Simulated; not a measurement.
Harmonic frequencies (cm⁻¹) at PBE0-D4/def2-TZVP from the program: 100, 108, 116, 133, 138, 147, 266, 274, 323, 359, 377, 406, 434, 507, 532, 554, 820, 2679, 2686, 2688, 3930.

Each molecule was computed in one conformer, which needn't be the lowest.

Question: Which molecule is it?
A. `[NH2][Ti]([OH])([OH])[OH]`
B. `C[Se][Ti]([Cl])([Cl])[Cl]`
C. `[OH][Ti]([SH])([SH])[SH]`
D. `[CH3][Ti]([Cl])([Cl])[Cl]`

Answer: C.

Wall-clock times of runs on species here: PBE0-D4/def2-TZVP vibrational analysis (4 runs), 71 s to 3.2 min each. They ran on 2 to 4 threads of various AMD EPYC and Arm Neoverse processors, plus one NVIDIA H100 GPU for one of the runs. Shared hosts and GPUs; development build.
